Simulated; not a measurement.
Reactions of `C=CCC[SiH3]`.

Isolated molecules relaxed with PBE0-D4/def2-TZVP; ΔE leaves out vibrations. CBS: MP2 limit from def2 TZ/QZ plus the TZ coupled-cluster correction, frozen cores. This one scheme is used for every species. DFT in def2-TZVPP. Triplets are unrestricted, without spin–orbit coupling. For Se outer-core shells are correlated without core-valence functions, which leaves a few kJ/mol of doubt a bond. Scalar relativity is left out up to krypton. Each species was taken in one conformer, which may not be the lowest.

| reaction | CCSD(T)/CBS(def2) (kJ/mol) |
| --- | --- |
| `C=CCC[SiH3]` + `C#CO` → `C#CO[SiH3]` + `C=CCC` | -100 |
| `C=CCC[SiH3]` + `SS` → `[SiH3]CCSS` + `C=C` | ? |
| `C=CCC[SiH3]` → `C=CC[SiH3]` + `[CH2]` (triplet) | 430 |
| `C=CCC[SiH3]` → `C1CC[SiH2]C1` | -98 |
| `C=CCC[SiH3]` + `BO[SiH2]S` → `BO[SiH2]S[SiH3]` + `C=CCC` | -73 |
| `C=CCC[SiH3]` → `C=CCC` + `[SiH2]` | ? |
| `C=CCC[SiH3]` + `[SiH3][SeH]` → `[SiH3]C[SiH2][SeH]` + `C=CC` | -61 |
| `C=CCC[SiH3]` + `[OH][AlH][SiH3]` → `[SiH3]C[O][AlH][SiH3]` + `C=CC` | 67 |
| `C=CCC[SiH3]` + `CB(O)S` → `C=COB(C)S` + `CC[SiH3]` | ? |
| `C=CCC[SiH3]` + H₂ → `C=CCC` + SiH₄ | -30 |

(1) Fill in the missing values. (An estimate is asked.)

Largest T1 diagnostic: 0.014, for `[SiH2]`.

Answers

(1) The calculation gave: `C=CCC[SiH3]` + `SS` → `[SiH3]CCSS` + `C=C`: -0.2 kJ/mol; `C=CCC[SiH3]` → `C=CCC` + `[SiH2]`: +226.0 kJ/mol; `C=CCC[SiH3]` + `CB(O)S` → `C=COB(C)S` + `CC[SiH3]`: +36.7 kJ/mol.

Wall times of runs on species here (2 to 15 atoms): PBE0-D4/def2-TZVPP single point (23 runs), 0.05 to 6 s each; PBE0-D4/def2-TZVP relaxation (23 runs), 0.15 s to 1.9 min each; PBE0-D4/def2-TZVP vibrational analysis (17 runs), 0.15 s to 3.1 min each; CCSD(T)/def2-TZVPP single point (23 runs), 0.1 s to 18 min each. They ran on 2 to 4 threads of various AMD EPYC, Arm Neoverse and Intel Xeon processors (where recorded). Some hosts were shared, and the program was a development build.
